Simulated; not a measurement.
Input file:

```yaml
crystal:
  periodic: [false, false, false]
  atoms:
    - { symbol: Al, position_ang: [-0.275371, 0.29448, 0.428653] }
    - { symbol: H, position_ang: [-0.310204, 1.875271, 0.354219] }
    - { symbol: C, position_ang: [1.699571, 0.110716, -0.830389] }
    - { symbol: H, position_ang: [1.518047, -0.964145, -0.961027] }
    - { symbol: H, position_ang: [1.386114, 0.741422, -1.670614] }
    - { symbol: C, position_ang: [2.804159, 0.558924, 0.050555] }
    - { symbol: H, position_ang: [3.774792, 0.406442, -0.463793] }
    - { symbol: H, position_ang: [2.732485, 1.631276, 0.286466] }
    - { symbol: H, position_ang: [2.832424, -0.012987, 0.988989] }
    - { symbol: O, position_ang: [-1.375108, -0.590478, -0.529646] }
    - { symbol: H, position_ang: [-1.612324, -1.509137, -0.395411] }
    - { symbol: F, position_ang: [0.353813, -0.440085, 1.802398] }
magnetization:
  spin_polarized: true
  initial_magnetization: 1
basis:
  gaussian: { orbitals: def2-SVP }
hamiltonian:
  xc: pbe0
  dispersion: d4
neb:
  order_check: false
  images: 9
  f_tol: 0.2
  max_iterations: 60
  final_atoms:
    - { symbol: Al, position_ang: [-0.21853088, 0.3128932, -0.39032442] }
    - { symbol: H, position_ang: [0.17497999, 0.9777323, 2.07151914] }
    - { symbol: C, position_ang: [1.67228303, -0.01256879, -0.87713825] }
    - { symbol: H, position_ang: [1.81042862, -1.10703712, -0.79560842] }
    - { symbol: H, position_ang: [1.77882614, 0.22442568, -1.9511489] }
    - { symbol: C, position_ang: [2.72043297, 0.73362009, -0.05749097] }
    - { symbol: H, position_ang: [3.75112115, 0.49354473, -0.36897779] }
    - { symbol: H, position_ang: [2.60716617, 1.8276502, -0.14561722] }
    - { symbol: H, position_ang: [2.64835527, 0.48608452, 1.01490237] }
    - { symbol: O, position_ang: [-1.30360908, -0.99475147, -0.66238351] }
    - { symbol: H, position_ang: [-2.25625674, -0.92377018, -0.58216301] }
    - { symbol: F, position_ang: [0.14320136, 0.08387584, 1.80483098] }
  initial_path:
    images:
      - { positions_ang: [[-0.275371, 0.29448, 0.428653], [-0.310204, 1.875271, 0.354219], [1.699571, 0.110716, -0.830389], [1.518047, -0.964145, -0.961027], [1.386114, 0.741422, -1.670614], [2.804159, 0.558924, 0.050555], [3.774792, 0.406442, -0.463793], [2.732485, 1.631276, 0.286466], [2.832424, -0.012987, 0.988989], [-1.375108, -0.590478, -0.529646], [-1.612324, -1.509137, -0.395411], [0.353813, -0.440085, 1.802398]] }
      - { positions_ang: [[-0.21966658, 0.23030442, 0.33872129], [-0.25533055, 1.50066675, 0.64104474], [1.70555102, 0.08856231, -0.85822642], [1.63202187, -0.97939543, -0.99194985], [1.42924792, 0.69091867, -1.72805492], [2.79280678, 0.60219205, 0.01061843], [3.75674788, 0.36234272, -0.38473134], [2.77844297, 1.65395574, 0.10010882], [2.73392227, 0.18206378, 0.96443078], [-1.4037599, -0.48805762, -0.61237406], [-1.69221292, -1.39409823, -0.46268826], [0.27062723, -0.34775616, 2.04350076]] }
      - { positions_ang: [[-0.16396216, 0.16612885, 0.24878958], [-0.2004571, 1.1260625, 0.92787049], [1.71153104, 0.06640861, -0.88606385], [1.74599674, -0.99464586, -1.02287269], [1.47238184, 0.64041533, -1.78549583], [2.78145455, 0.6454601, -0.02931813], [3.73870377, 0.31824344, -0.30566967], [2.82440094, 1.67663548, -0.08624836], [2.63542054, 0.37711456, 0.93987256], [-1.43241179, -0.38563724, -0.69510211], [-1.77210183, -1.27905946, -0.52996551], [0.18744147, -0.25542732, 2.28460352]] }
      - { positions_ang: [[-0.10825775, 0.10195327, 0.15885787], [-0.14558365, 0.75145825, 1.21469623], [1.71751107, 0.04425492, -0.91390127], [1.85997161, -1.00989629, -1.05379554], [1.51551576, 0.589912, -1.84293675], [2.77010233, 0.68872815, -0.0692547], [3.72065965, 0.27414417, -0.22660801], [2.87035891, 1.69931523, -0.27260553], [2.53691881, 0.57216534, 0.91531435], [-1.46106369, -0.28321686, -0.77783017], [-1.85199075, -1.16402069, -0.59724277], [0.1042557, -0.16309848, 2.52570628]] }
      - { positions_ang: [[-0.05255333, 0.0377777, 0.06892616], [-0.09071019, 0.376854, 1.50152198], [1.72349109, 0.02210122, -0.94173869], [1.97394648, -1.02514672, -1.08471838], [1.55864968, 0.53940867, -1.90037766], [2.7587501, 0.7319962, -0.10919127], [3.70261554, 0.23004489, -0.14754635], [2.91631688, 1.72199497, -0.45896271], [2.43841708, 0.76721612, 0.89075613], [-1.48971558, -0.18079647, -0.86055823], [-1.93187966, -1.04898192, -0.66452002], [0.02106993, -0.07076964, 2.76680905]] }
      - { positions_ang: [[0.00315109, -0.02639788, -0.02100555], [-0.03583674, 0.00224975, 1.78834772], [1.72947111, -5.247e-05, -0.96957611], [2.08792135, -1.04039715, -1.11564123], [1.6017836, 0.48890533, -1.95781858], [2.74739788, 0.77526425, -0.14912783], [3.68457142, 0.18594561, -0.06848469], [2.96227484, 1.74467471, -0.64531989], [2.33991535, 0.9622669, 0.86619791], [-1.51836748, -0.07837609, -0.94328628], [-2.01176858, -0.93394315, -0.73179728], [-0.06211584, 0.02155919, 3.00791181]] }
      - { positions_ang: [[-0.0411853, 0.04146034, -0.09486932], [0.0063266, 0.19734626, 1.84498201], [1.71803349, -0.00255574, -0.95108854], [2.03242281, -1.05372514, -1.05163467], [1.63719211, 0.4360094, -1.95648464], [2.74200489, 0.76693542, -0.13080046], [3.69788137, 0.24746543, -0.12858331], [2.89125311, 1.76126981, -0.54537936], [2.40160333, 0.86703042, 0.8959388], [-1.4754158, -0.26165117, -0.88710573], [-2.06066621, -0.93190855, -0.70187042], [-0.0210524, 0.03402252, 2.76729564]] }
      - { positions_ang: [[-0.0855217, 0.10931855, -0.1687331], [0.04848995, 0.39244277, 1.90161629], [1.70659588, -0.005059, -0.93260097], [1.97692426, -1.06705314, -0.98762811], [1.67260062, 0.38311347, -1.95515071], [2.73661191, 0.75860659, -0.11247309], [3.71119132, 0.30898526, -0.18868193], [2.82023137, 1.7778649, -0.44543882], [2.46329132, 0.77179395, 0.92567969], [-1.43246412, -0.44492625, -0.83092517], [-2.10956384, -0.92987396, -0.67194357], [0.02001104, 0.04648585, 2.52667948]] }
      - { positions_ang: [[-0.12985809, 0.17717677, -0.24259687], [0.0906533, 0.58753928, 1.95825057], [1.69515826, -0.00756226, -0.9141134], [1.92142571, -1.08038113, -0.92362154], [1.70800912, 0.33021754, -1.95381677], [2.73121893, 0.75027775, -0.09414572], [3.72450126, 0.37050508, -0.24878055], [2.74920964, 1.79446, -0.34549829], [2.5249793, 0.67655747, 0.95542058], [-1.38951244, -0.62820132, -0.77474462], [-2.15846147, -0.92783937, -0.64201672], [0.06107448, 0.05894918, 2.28606331]] }
      - { positions_ang: [[-0.17419448, 0.24503499, -0.31646065], [0.13281665, 0.78263579, 2.01488486], [1.68372064, -0.01006552, -0.89562583], [1.86592717, -1.09370912, -0.85961498], [1.74341763, 0.27732161, -1.95248284], [2.72582595, 0.74194892, -0.07581834], [3.73781121, 0.4320249, -0.30887917], [2.6781879, 1.8110551, -0.24555776], [2.58666729, 0.58132099, 0.98516148], [-1.34656076, -0.8114764, -0.71856406], [-2.2073591, -0.92580478, -0.61208986], [0.10213792, 0.07141251, 2.04544715]] }
      - { positions_ang: [[-0.21853088, 0.3128932, -0.39032442], [0.17497999, 0.9777323, 2.07151914], [1.67228303, -0.01256879, -0.87713825], [1.81042862, -1.10703712, -0.79560842], [1.77882614, 0.22442568, -1.9511489], [2.72043297, 0.73362009, -0.05749097], [3.75112115, 0.49354473, -0.36897779], [2.60716617, 1.8276502, -0.14561722], [2.64835527, 0.48608452, 1.01490237], [-1.30360908, -0.99475147, -0.66238351], [-2.25625674, -0.92377018, -0.58216301], [0.14320136, 0.08387584, 1.80483098]] }
```

Command:

```bash
$ dft run input.yaml --threads 4 --pin off --max-ram 5120MiB --backend cpu --events-out ev --progress --plain --runs-dir out
```

Hardware: 4 threads of Arm Neoverse V2, on a shared host.

**Question.** Roughly how long does this run take, and how much memory?

**Answer.** 4.5 min, with a peak of 0.33 GiB, for 15 band iterations.
